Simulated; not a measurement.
System: C4H10Zn, net charge 0, singlet state. 
Coordinates optimised at B3LYP-D3(BJ)/def2-TZVP:
```xyz
15

Zn    -0.3638    -0.1415    -0.0001
C     -0.3895    -0.0641     1.9702
C      0.9475     0.3107     2.6262
H     -0.7266    -1.0380     2.3391
H     -1.1645     0.6496     2.2674
H      0.8731     0.3374     3.7181
H      1.7367    -0.4028     2.3772
H      1.2958     1.2955     2.3057
C     -0.3290    -0.2155    -1.9705
C      0.9102     0.4121    -2.6254
H     -1.2354     0.2746    -2.3399
H     -0.4177    -1.2652    -2.2680
H      0.8742     0.3425    -3.7174
H      1.0095     1.4713    -2.3761
H      1.8322    -0.0785    -2.3044
```

Quantity: vertical triplet-singlet gap (E(triplet) - E(singlet); each state is the SCF solution reached for its spin; the UHF <S^2> is 2.12 for the triplet (pure: 2.00); for the triplet the Hartree-Fock reference is unstable and T1 is 0.027), in kcal/mol. Correlated levels leave the core frozen unless marked. UHF or UKS for open shells. No spin-orbit coupling. Frozen are the shells of the preceding noble gas and the d and f shells that filled before the atom's block. Non-relativistic. 

| level | program | vertical triplet-singlet gap (kcal/mol) |
|---|---|---|
| HF/def2-QZVPPD | unnamed code | 106.5 |
| RI-HF/def2-TZVPPD | unnamed code | 107.1 |
| PBE/def2-TZVPD | unnamed code | 103.0 |
| B3LYP/def2-TZVPD | unnamed code | 108.6 |
| PBE0/def2-TZVPD | unnamed code | 109.6 |
| BHLYP/def2-TZVPD | unnamed code | 114.2 |
| CAM-B3LYP/def2-TZVPD | unnamed code | 115.4 |
| wB97M-V/def2-TZVPD | unnamed code | 119.8 |
| wB97X-V/def2-TZVPD | unnamed code | 121.6 |
| B2PLYP/def2-TZVPD | unnamed code | 113.7 |
| RI-MP2/def2-TZVPPD | unnamed code | 126.1 |
| RI-MP2/def2-QZVPPD | unnamed code | 126.4 |
| CCSD/def2-TZVPPD | unnamed code | 117.5 |
| CCSD(T)/def2-TZVPPD | unnamed code | 116.1 |
